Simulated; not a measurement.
Species: Ho3+. Configuration: [Kr] 4d10 4f10 5s1.75 5p6 6s0.25 (fractional occupations, a model configuration).

Calculated with a radial shooting solver on a logarithmic mesh with Libxc functionals: Dirac Kohn-Sham, BLYP, spin-unpolarised, spherical densities, finite nucleus; open shells fill j = l - 1/2 first; Fermi nuclear charge, rms radius 5.2022 fm.

Energy parts (hartree):
part                       energy
total                 -12626.0556
kinetic                13890.5912
electron-nucleus      -31104.1890
Hartree                 4859.0784
exchange-correlation    -271.5363

Orbitals (lengths in bohr, moments of r in powers of bohr; r(max) is where P^2 peaks):
orbital,occ.,eigenvalue (hartree),<1/r>,r(max)
1s1/2,2,-2038.260,76.04,0.01311
2s1/2,2,-341.8105,18.25,0.07479
2p1/2,2,-325.4399,18.23,0.05624
2p3/2,4,-293.9391,15.89,0.06236
3s1/2,2,-77.32934,6.673,0.2115
3p1/2,2,-70.15652,6.590,0.1990
3p3/2,4,-63.57862,5.992,0.2118
3d3/2,4,-51.26053,5.876,0.1675
3d5/2,6,-49.82331,5.729,0.1710
4s1/2,2,-16.28904,2.794,0.4840
4p1/2,2,-13.43905,2.686,0.4866
4p3/2,4,-11.95868,2.480,0.5139
4d3/2,4,-7.26105,2.261,0.5175
4d5/2,6,-6.99172,2.210,0.5263
4f5/2,6,-1.36283,1.679,0.5168
4f7/2,4,-1.32420,1.656,0.5219
5s1/2,1.75,-2.98953,1.070,1.123
5p1/2,2,-2.19143,0.9517,1.218
5p3/2,4,-1.98602,0.8820,1.296
5d3/2,0,-0.96241,0.6175,1.702
5d5/2,0,-0.94352,0.6043,1.738
6s1/2,0.25,-0.89308,0.4283,2.756
6p1/2,0,-0.70496,0.3729,3.166
6p3/2,0,-0.67004,0.3560,3.330

The highest occupied level is 6s1/2 at -24.302 eV. The configuration is held as typed, so some empty levels lie below it. Summed over all electrons, <r^2> = 35.55 bohr^2, which gives a Langevin (diamagnetic) susceptibility term of -28.2 x 10^-6 cm^3/mol.

The calculation behind this needed 0.19 s of wall time on one thread (processor not recorded).
